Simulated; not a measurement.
Problem. Coherent X-ray form factor from a spherical all-electron density. All-electron calculation, Dirac Kohn-Sham, BLYP, spin-unpolarised, spherical densities, finite nucleus; Fermi nuclear charge, rms radius of each element as measured or else 0.836 A^(1/3) + 0.57 fm. Program: a radial shooting solver on a logarithmic mesh with Libxc functionals.

| sin(theta)/lambda (1/angstrom) | f0 (electrons) |
|---|---|
| 0.05 | 63.837 |
| 0.1 | 63.353 |
| 0.15 | 62.562 |
| 0.2 | 61.485 |
| 0.25 | 60.152 |
| 0.3 | 58.596 |
| 0.4 | 54.968 |
| 0.5 | 50.910 |
| 0.6 | 46.707 |
| 0.8 | 38.699 |
| 1 | 31.944 |
| 1.25 | 25.533 |
| 1.5 | 21.061 |
| 2 | 15.964 |

The species is in the configuration that NIST lists as its ground one. Which atom or ion scatters so?

Solution. The astatine ion At21+, [Kr] 4d10 4f14 5s2 5p2. Extrapolating in s^2 from the first two rows gives f0(0) = 64.0, near the electron count 64; among species with that count, the fall with angle is slower the higher Z, and the table is that of Z = 85; from so few rows the species is fixed only to a neighbour or two.

The run behind this took 0.15 s (wall time) on one thread (processor not recorded).
